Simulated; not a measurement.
Nb, 41 electrons, occupied as [Kr] 4d4 5s1.

All-electron calculation, Dirac Kohn-Sham, BLYP, spin-unpolarised, spherical densities, finite nucleus; open shells are shared between the two j in proportion to 2j + 1; Fermi nuclear charge, rms radius 4.324 fm. Program: a radial shooting solver on a logarithmic mesh with Libxc functionals.

Energy parts (eV):
| part | energy |
|---|---|
| total | -103963.393 |
| kinetic | 107619.739 |
| electron-nucleus | -251051.252 |
| Hartree | 42717.011 |
| exchange-correlation | -3248.890 |

Orbitals (lengths in bohr, moments of r in powers of bohr):
orbital	occ.	eigenvalue (eV)	<r^4>
1s1/2	2	-18802.98	7.986e-06
2s1/2	2	-2629.496	0.001491
2p1/2	2	-2413.473	0.0009946
2p3/2	4	-2317.633	0.001108
3s1/2	2	-438.3645	0.07892
3p1/2	2	-357.0404	0.08271
3p3/2	4	-341.5176	0.09060
3d3/2	4	-197.8089	0.09869
3d5/2	6	-194.9191	0.1017
4s1/2	2	-58.2480	3.544
4p1/2	2	-35.8013	5.763
4p3/2	4	-33.6859	6.382
5s1/2	1	-3.9279	429.6
4d3/2	1.6	-3.0126	97.30
4d5/2	2.4	-2.8583	105.3
5p1/2	0	-1.1201	2362
5p3/2	0	-1.0350	2703

The highest occupied level is 4d5/2 at -2.858 eV. The density falls to 0.001 e/bohr^3 at r = 4.84 bohr.

Timing: the run behind this took 0.2 s on one thread (processor not recorded).
